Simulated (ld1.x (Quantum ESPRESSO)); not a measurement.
## How hard is this Cr TM potential?

ld1.x (Quantum ESPRESSO) 7.5 input, shortened:

```
&input
   title='Cr', zed=24., rel=1, dft='PZ', iswitch=3,
   config='[Ar] 3d4 4s2 4p0'
 /
 &inputp
   pseudotype=2, tm=.true., lloc=-2, rcloc=1.50,
   nlcc=.true.
 /
3
3S  1  0   2.00   0.00  1.45  1.45  0.0
3P  2  1   6.00   0.00  1.60  1.60  0.0
3D  3  2   4.00   0.00  1.70  1.70  0.0
 &test
   configts(1)='3s2 3p6 3d4 4s2 4p0'
 /
```

Occupied shells without a wave of their own: 4s. They enter only through the test configuration that unscreens the potential, and ld1.x also counts them in the model core charge.

The pseudo-atom Hamiltonian at the reference potential is diagonalised in spherical Bessel functions j_l(qr) that vanish at 20 bohr, with q² up to the cutoff. All-electron valence levels (Ry): 3s -5.6977, 4s -0.3733, 3p -3.6141, 4p -0.1108, 3d -0.4572.

Problem. How do the lowest levels (Ry) of each channel move with the cutoff, and are there ghosts?

Solution.

```tsv
cutoff (Ry)	s #1	s #2	s #3	p #1	p #2	d #1	d #2	f #1	Σ f·Δε (mRy)
8	-5.4016	-0.3353	0.0096	-1.6149	-0.0323	0.0504	0.1189	0.1101	14733.0
12	-5.6311	-0.3773	0.0049	-2.2886	-0.0574	0.0489	0.1147	0.1101	10141.7
18	-5.6608	-0.3913	0.0033	-2.9830	-0.0837	0.0457	0.1070	0.1101	5874.7
25	-5.6661	-0.3921	0.0032	-3.3967	-0.0998	0.0379	0.0941	0.1101	3349.6
35	-5.6875	-0.3924	0.0032	-3.5792	-0.1068	-0.0605	0.0657	0.1101	1817.4
45	-5.6956	-0.3928	0.0031	-3.6101	-0.1078	-0.2621	0.0597	0.1101	809.0
55	-5.6964	-0.3928	0.0031	-3.6134	-0.1079	-0.4000	0.0583	0.1101	235.4
70	-5.6969	-0.3928	0.0031	-3.6136	-0.1079	-0.4506	0.0580	0.1101	31.1
90	-5.6976	-0.3929	0.0031	-3.6139	-0.1080	-0.4570	0.0579	0.1101	2.3
110	-5.6977	-0.3929	0.0031	-3.6140	-0.1080	-0.4571	0.0579	0.1101	0.9
140	-5.6977	-0.3929	0.0031	-3.6141	-0.1080	-0.4572	0.0579	0.1101	0.4
400	-5.6977	-0.3929	0.0031	-3.6141	-0.1080	-0.4572	0.0579	0.1101	0.0
```

Result: no extra level below or beside the all-electron valence levels (s, p, d, f tested); 10 mRy is reached at 80 Ry and 1 mRy at 110 Ry.

ld1.x takes every shell without a wave as core, so the model core holds the 4s electrons as well and exchange and correlation see them twice. This cancels in the reference configuration, but the file is broken for other ones, and its errors say nothing about a proper core correction. Its largest configuration-test error is -1623 meV.

The run behind this took 1.4 s on one thread (processor not recorded).
